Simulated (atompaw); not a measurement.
**An all-electron radial function and its pseudo partner (Lr)**

Columns: radius, all-electron u(r) and pseudo u(r) of the 6s shell (level -78.09 eV) of lawrencium in the configuration [Xe] 4f14 5d10 5f13 6s2 6p6 6d1 7s2 7p1; PBE, scalar-relativistic, PAW (atompaw) scheme, atompaw 4.2.0.5.

```json
{"r (bohr)": "0.098", "all-electron": "-0.3086", "pseudo": "0.2289"}
{"r (bohr)": "0.196", "all-electron": "0.4354", "pseudo": "0.4494"}
{"r (bohr)": "0.294", "all-electron": "0.0031", "pseudo": "0.6539"}
{"r (bohr)": "0.392", "all-electron": "-0.5657", "pseudo": "0.8353"}
{"r (bohr)": "0.490", "all-electron": "-0.5672", "pseudo": "0.9879"}
{"r (bohr)": "0.588", "all-electron": "-0.1756", "pseudo": "1.1075"}
{"r (bohr)": "0.687", "all-electron": "0.3132", "pseudo": "1.1923"}
{"r (bohr)": "0.785", "all-electron": "0.7133", "pseudo": "1.2397"}
{"r (bohr)": "0.883", "all-electron": "0.9743", "pseudo": "1.2515"}
{"r (bohr)": "0.981", "all-electron": "1.1039", "pseudo": "1.2303"}
{"r (bohr)": "1.079", "all-electron": "1.1322", "pseudo": "1.1799"}
{"r (bohr)": "1.177", "all-electron": "1.0916", "pseudo": "1.1050"}
{"r (bohr)": "1.275", "all-electron": "1.0096", "pseudo": "1.0118"}
{"r (bohr)": "1.373", "all-electron": "0.9063", "pseudo": "0.9064"}
{"r (bohr)": "1.471", "all-electron": "0.7960", "pseudo": "0.7960"}
{"r (bohr)": "1.569", "all-electron": "0.6874", "pseudo": "0.6874"}
{"r (bohr)": "1.667", "all-electron": "0.5858", "pseudo": "0.5858"}
{"r (bohr)": "1.765", "all-electron": "0.4941", "pseudo": "0.4941"}
{"r (bohr)": "1.863", "all-electron": "0.4132", "pseudo": "0.4132"}
{"r (bohr)": "1.962", "all-electron": "0.3426", "pseudo": "0.3426"}
{"r (bohr)": "2.060", "all-electron": "0.2829", "pseudo": "0.2829"}
{"r (bohr)": "2.158", "all-electron": "0.2325", "pseudo": "0.2325"}
{"r (bohr)": "2.256", "all-electron": "0.1904", "pseudo": "0.1904"}
{"r (bohr)": "2.354", "all-electron": "0.1553", "pseudo": "0.1553"}
{"r (bohr)": "2.452", "all-electron": "0.1264", "pseudo": "0.1264"}
{"r (bohr)": "2.550", "all-electron": "0.1026", "pseudo": "0.1026"}
```

(1) How many radial nodes do the two functions have?

(2) At about which radius was the pseudo-wave matched?

(3) Where does each function peak?

(4) Is the pseudo-wave norm-conserving?

Results:

(1) The all-electron 6s function has n − l − 1 = 5 (the table is too coarse to show those close to the nucleus); the pseudo-wave has 0, since the states of the same l below it are removed with the core.

(2) 1.45 bohr, where the columns begin to agree (steps of 0.10 bohr).

(3) Outermost all-electron maximum near 1.08 bohr, pseudo maximum near 0.88 bohr (to the table’s step).

(4) No, it belongs to a PAW set: the norm inside the radius is not constrained, and the difference is carried by the augmentation charge.

The atompaw run behind this took 11 s on one thread (processor not recorded).
